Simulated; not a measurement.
Calculated with an electronic-structure code (gas phase, PBE0-D4/def2-TZVP geometries, no zero-point term in ΔE). CBS: MP2 limit from def2 TZ/QZ plus the TZ coupled-cluster correction, frozen cores. Double bonds are as drawn, so ΔE can hold a change between cis and trans. DFT in def2-TZVPP. B3LYP here is the variant with VWN-RPA as its local correlation; programs differ in this. One conformer a species, not always the lowest.

`O/C(=C\F)[SiH2]F` + `NN([SiH3])[SiH3]` → `F[SiH2]N([SiH3])[SiH3]` + `N/C(O)=C\F`  (formal exchange of groups at the Si–C bond)

```
             level  ΔE (kcal/mol)  difference from CCSD(T)/CBS
            PBE-D4          -48.2                          3.4
         r2SCAN-D4          -51.4                          0.2
           PBE0-D4          -50.8                          0.8
          B3LYP-D4          -49.9                          1.7
           ωB97X-V          -50.0                          1.6
           ωB97M-V          -51.1                          0.5
            B2PLYP          -50.6                          1.0
               PBE          -47.6                          4.0
            r2SCAN          -51.3                          0.3
              PBE0          -50.3                          1.3
     HF/def2-TZVPP          -53.2                         -1.6
SCS-MP2/def2-TZVPP          -51.9                         -0.3
   CCSD/def2-TZVPP          -51.8                         -0.2
CCSD(T)/def2-TZVPP          -51.4                          0.2
      HF/CBS(def2)          -53.4                         -1.8
     MP2/CBS(def2)          -53.5                         -1.9
       CCSD(T)/CBS          -51.6                            0
```

Largest T1 diagnostic among the species: 0.013.

The D4 term adds −1.0 kcal/mol with B3LYP and −0.5 kcal/mol with PBE0; it sums over pairs of atoms, weighted by their polarisabilities, and B3LYP, whose exchange is more repulsive, gets the larger term. From PBE to PBE0 (25 % exact exchange), in def2-TZVPP and without D4, ΔE moves by −2.6 kcal/mol.

CCSD(T)/CBS has its own doubt, a few kJ/mol and more with outer-core shells, so smaller differences from it don't rank the levels.

Wall-clock times of runs on species here (9 to 13 atoms): PBE-D4/def2-TZVPP single point (4 runs), 1.8 to 3.4 s each; B3LYP-D4/def2-TZVPP single point (4 runs), 3.1 to 7.5 s each; wB97X-V/def2-TZVPP single point (4 runs), 4.2 to 11 s each; B97M-V/def2-TZVPP single point (3 runs), 4.3 to 13 s each; PBE0-D4/def2-TZVP relaxation (4 runs), 20 s to 2.8 min each; CCSD(T)/def2-TZVPP single point (4 runs), 58 s to 13 min each. They ran on 2 to 4 threads of various Arm Neoverse and Intel Xeon processors. The hosts were shared with other jobs. The program was a development build.
